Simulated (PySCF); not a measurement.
PySCF input (TPSS/def2-TZVPD):

```python
from pyscf import gto, scf, dft

mol = gto.M(
    atom='''
    Ga   -0.00000000   -0.00000000   -0.05281953
    H     0.00000000    0.00000000    1.63740538
    ''',
    basis='def2-tzvpd',
    charge=1,
    spin=1,
    symmetry='C2v',
    verbose=4,
)

mf = dft.UKS(mol, xc='tpss').density_fit(auxbasis='def2-universal-jkfit')
mf.grids.level = 3
mf.conv_tol = 1e-9
mf.max_cycle = 100
mf.max_memory = 1500
mf.kernel()
if not mf.converged:
    mf = mf.newton()
    mf.kernel(mf.make_rdm1())
mf.analyze()
```

End of the output:

```
Extra cycle  E= -1925.10095361283  delta_E= 3.64e-12  |g|= 4.63e-07  |ddm|= 1.08e-06
converged SCF energy = -1925.10095361283  <S^2> = 0.76176164  2S+1 = 2.0117273
**** SCF Summaries ****
Total Energy =                       -1925.100953612825833
Nuclear Repulsion Energy =               9.705509273626786
One-electron Energy =                -2693.170367354000064
Two-electron Energy =                  758.363904467547286
Two-electron Coulomb Energy =          833.459333287912045
DFT Exchange-Correlation Energy =      -75.095428820364774
HOMO-LUMO gap [eV] =                     2.220232384772979
Wave-function symmetry = A1
alpha occupancy for each irrep:     A1   A2   B1   B2
                                     9    1    3    3
beta  occupancy for each irrep:     A1   A2   B1   B2
                                     8    1    3    3
**** MO energy ****
alpha MO #1 (A1 #1), energy= -371.887269642758 occ= 1
alpha MO #2 (A1 #2), energy= -45.769707774748 occ= 1
alpha MO #3 (B1 #1), energy= -40.5384889987469 occ= 1
alpha MO #4 (B2 #1), energy= -40.5384889987469 occ= 1
alpha MO #5 (A1 #3), energy= -40.5363590866682 occ= 1
alpha MO #6 (A1 #4), energy= -5.6341026357518 occ= 1
alpha MO #7 (B1 #2), energy= -3.93562566161836 occ= 1
alpha MO #8 (B2 #2), energy= -3.93562566161837 occ= 1
alpha MO #9 (A1 #5), energy= -3.92850725229837 occ= 1
alpha MO #10 (A1 #6), energy= -1.04129642746462 occ= 1
alpha MO #11 (A2 #1), energy= -1.04129641662533 occ= 1
alpha MO #12 (A1 #7), energy= -1.03749285514191 occ= 1
alpha MO #13 (B1 #3), energy= -1.03622317634814 occ= 1
alpha MO #14 (B2 #3), energy= -1.03622317634812 occ= 1
alpha MO #15 (A1 #8), energy= -0.66415060707752 occ= 1
alpha MO #16 (A1 #9), energy= -0.50441846944664 occ= 1
alpha MO #17 (B1 #4), energy= -0.339014248479625 occ= 0
alpha MO #18 (B2 #4), energy= -0.33901424847963 occ= 0
alpha MO #19 (A1 #10), energy= -0.211519724919284 occ= 0
alpha MO #20 (A1 #11), energy= -0.144392731486439 occ= 0
alpha MO #21 (B1 #5), energy= -0.111284185955602 occ= 0
alpha MO #22 (B2 #5), energy= -0.111284185955604 occ= 0
alpha MO #23 (A1 #12), energy= -0.0918248740148382 occ= 0
alpha MO #24 (A2 #2), energy= -0.0918248744735357 occ= 0
alpha MO #25 (A1 #13), energy= -0.0807619108806081 occ= 0
alpha MO #26 (A1 #14), energy= -0.0328074057126804 occ= 0
alpha MO #27 (B1 #6), energy= 0.00546604932284644 occ= 0
alpha MO #28 (B2 #6), energy= 0.00546604932283667 occ= 0
alpha MO #29 (B1 #7), energy= 0.0357933786998199 occ= 0
alpha MO #30 (B2 #7), energy= 0.0357933786998212 occ= 0
alpha MO #31 (A1 #15), energy= 0.0735936954926522 occ= 0
alpha MO #32 (A1 #16), energy= 0.0782446758409021 occ= 0
alpha MO #33 (A2 #3), energy= 0.0782447048285744 occ= 0
alpha MO #34 (B1 #8), energy= 0.088438764951003 occ= 0
alpha MO #35 (B2 #8), energy= 0.0884387649509906 occ= 0
alpha MO #36 (A1 #17), energy= 0.11527749494124 occ= 0
alpha MO #37 (A1 #18), energy= 0.23068307570937 occ= 0
alpha MO #38 (A1 #19), energy= 0.290739924976532 occ= 0
alpha MO #39 (B1 #9), energy= 0.602086486908018 occ= 0
alpha MO #40 (B2 #9), energy= 0.602086486907996 occ= 0
alpha MO #41 (A2 #4), energy= 0.616041745921912 occ= 0
alpha MO #42 (A1 #20), energy= 0.616041752356308 occ= 0
alpha MO #43 (A1 #21), energy= 0.634980321569309 occ= 0
alpha MO #44 (A2 #5), energy= 0.634980956819782 occ= 0
alpha MO #45 (B1 #10), energy= 0.636581904318508 occ= 0
alpha MO #46 (B2 #10), energy= 0.636581904318509 occ= 0
alpha MO #47 (A1 #22), energy= 0.644604137530136 occ= 0
alpha MO #48 (B1 #11), energy= 0.677123223510383 occ= 0
alpha MO #49 (B2 #11), energy= 0.677123223510372 occ= 0
alpha MO #50 (A1 #23), energy= 0.809877601895129 occ= 0
alpha MO #51 (B1 #12), energy= 1.47541304345738 occ= 0
alpha MO #52 (B2 #12), energy= 1.47541304345738 occ= 0
alpha MO #53 (A1 #24), energy= 1.87691427267006 occ= 0
alpha MO #54 (A1 #25), energy= 2.01234558762025 occ= 0
alpha MO #55 (A2 #6), energy= 2.01234569357414 occ= 0
alpha MO #56 (A1 #26), energy= 2.0171627320424 occ= 0
alpha MO #57 (B1 #13), energy= 2.03388610331114 occ= 0
alpha MO #58 (B2 #13), energy= 2.03388610331114 occ= 0
alpha MO #59 (A1 #27), energy= 2.51517007448719 occ= 0
alpha MO #60 (B1 #14), energy= 2.77231272995096 occ= 0
alpha MO #61 (B2 #14), energy= 2.77231272995097 occ= 0
alpha MO #62 (A1 #28), energy= 3.16263005770243 occ= 0
alpha MO #63 (A1 #29), energy= 4.03944153670607 occ= 0
beta  MO #1 (A1 #1), energy= -371.886474522495 occ= 1
beta  MO #2 (A1 #2), energy= -45.769540340201 occ= 1
beta  MO #3 (B1 #1), energy= -40.5384123539005 occ= 1
beta  MO #4 (B2 #1), energy= -40.5384123539005 occ= 1
beta  MO #5 (A1 #3), energy= -40.5351848727742 occ= 1
beta  MO #6 (A1 #4), energy= -5.63308514001386 occ= 1
beta  MO #7 (B1 #2), energy= -3.93458846227479 occ= 1
beta  MO #8 (B2 #2), energy= -3.93458846227481 occ= 1
beta  MO #9 (A1 #5), energy= -3.92694473312735 occ= 1
beta  MO #10 (A1 #6), energy= -1.0389780670117 occ= 1
beta  MO #11 (A2 #1), energy= -1.03897805948223 occ= 1
beta  MO #12 (B1 #3), energy= -1.0330179582125 occ= 1
beta  MO #13 (B2 #3), energy= -1.03301795821248 occ= 1
beta  MO #14 (A1 #7), energy= -1.03269151694226 occ= 1
beta  MO #15 (A1 #8), energy= -0.621368284925129 occ= 1
beta  MO #16 (A1 #9), energy= -0.422826433556181 occ= 0
beta  MO #17 (B1 #4), energy= -0.320874949446399 occ= 0
beta  MO #18 (B2 #4), energy= -0.320874949446404 occ= 0
beta  MO #19 (A1 #10), energy= -0.169319976059703 occ= 0
beta  MO #20 (A1 #11), energy= -0.131766964472757 occ= 0
beta  MO #21 (B1 #5), energy= -0.092153578165449 occ= 0
beta  MO #22 (B2 #5), energy= -0.0921535781654494 occ= 0
beta  MO #23 (A2 #2), energy= -0.0835055956735462 occ= 0
beta  MO #24 (A1 #12), energy= -0.0835055901375394 occ= 0
beta  MO #25 (A1 #13), energy= -0.055930348267121 occ= 0
beta  MO #26 (A1 #14), energy= -0.00940196953648798 occ= 0
beta  MO #27 (B1 #6), energy= 0.0185172615109059 occ= 0
beta  MO #28 (B2 #6), energy= 0.0185172615108988 occ= 0
beta  MO #29 (B1 #7), energy= 0.0547754082706704 occ= 0
beta  MO #30 (B2 #7), energy= 0.0547754082706766 occ= 0
beta  MO #31 (A1 #15), energy= 0.0865767681359131 occ= 0
beta  MO #32 (A2 #3), energy= 0.0865767866431606 occ= 0
beta  MO #33 (A1 #16), energy= 0.0939618115468925 occ= 0
beta  MO #34 (B1 #8), energy= 0.108243843310641 occ= 0
beta  MO #35 (B2 #8), energy= 0.108243843310634 occ= 0
beta  MO #36 (A1 #17), energy= 0.128049012377648 occ= 0
beta  MO #37 (A1 #18), energy= 0.256589535086368 occ= 0
beta  MO #38 (A1 #19), energy= 0.326774945026719 occ= 0
beta  MO #39 (B1 #9), energy= 0.618140595731383 occ= 0
[...]
```
